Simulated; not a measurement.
Numerical settings for neutral bohrium, [Rn] 5f14 6d5 7s2. Calculated with a radial shooting solver on a logarithmic mesh with Libxc functionals: scalar-relativistic Kohn-Sham, LDA (Slater exchange, Perdew-Wang correlation), spin-unpolarised, spherical densities, finite nucleus; Fermi nuclear charge, rms radius 5.97 fm (estimated from 0.836 A^(1/3) + 0.57 fm). The defaults (mesh step 0.008 in ln r, mesh end at 40 bohr or more with all orbitals vanishing there, Anderson mixing 0.5 over 9 steps, residual threshold near 1e-9 with the energy settled to 1e-9 hartree or 1e-11 of itself, here a cap of 79 iterations) give E = -41460.238 hartree and 6d at -4.644 eV in 15 iterations. Run on one thread of a shared host, so times are rough (Arm Neoverse N1): 0.26 s of CPU time, 0.26 s wall, 15 iterations on 2440 mesh points. Changes against that run (0 stands for a change within the tolerance of the run):

| setting | iterations | converged | E (mhartree) | e(6d) (meV) | CPU (s) |
|---|---|---|---|---|---|
| mesh step in ln r 0.05 | 15 | yes | +1.07 | -0.0206 | 0.06 |
| mesh step in ln r 0.02 | 15 | yes | +0.00496 | 0 | 0.12 |
| mesh step in ln r 0.005 | 15 | yes | 0 | 0 | 0.4 |
| mesh end (bohr) 5 | 14 | yes | +151 | +2.76e+03 | 0.23 |
| mesh end (bohr) 3 | 14 | level above zero | +3e+03 | +2.11e+04 | 0.19 |
| residual threshold 1e-16 | 79 | no | 0 | 0 | 0.57 |
| residual threshold 1e-13 | 23 | yes | 0 | 0 | 0.32 |
| mixing 1.5 | 15 | yes | 0 | 0 | 0.27 |
| linear mixing, mixing 0.05 | 79 | no | -94.6 | -45.5 | 1.2 |
| linear mixing, mixing 0.5 | 30 | yes | 0 | 0 | 0.42 |
| mixing history 2 | 22 | yes | 0 | 0 | 0.34 |
| iteration cap 3 | 3 | no | -1.04e+03 | -226 | 0.08 |

Settled on a wrong energy, with an occupied level pushed above zero by the early mesh end: mesh end (bohr) 3 (+3 hartree). Apart from these: settings that end as converged yet miss the energy by more than 1 mhartree: mesh step in ln r 0.05 (+0.00107 hartree); mesh end (bohr) 5 (+0.151 hartree). A mesh that ends early acts as a hard wall.
